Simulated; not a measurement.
Task: Charge is removed step by step from the 1s1/2 level of P3+, starting from [Ne] 3s2. All-electron calculation, Dirac Kohn-Sham, PBE, spin-unpolarised, spherical densities, finite nucleus; Fermi nuclear charge, rms radius 3.1889 fm. Program: a radial shooting solver on a logarithmic mesh with Libxc functionals. At the starting occupation the eigenvalue is -2123.8 eV. Estimate the energy to remove one whole electron from this level, the eigenvalue at the end, and how far E(n) bends from a straight line.

Result: Delta-SCF 2211.4 eV; final eigenvalue -2298.9 eV; the deviation from the straight line is -21.916 eV at 0.5 electron removed, the largest on the grid computed. Slater's transition state (half an electron removed) gives 2211.4 eV. Integrating minus the eigenvalue over the occupation (Janak's theorem) gives 2211.4 eV. The mean slope of the eigenvalue, de/dn, is 175 eV per electron.

Time and hardware: 5 timed runs behind this took 0.07 to 0.08 s of wall time each (median 0.07 s), on one thread (processor not recorded).
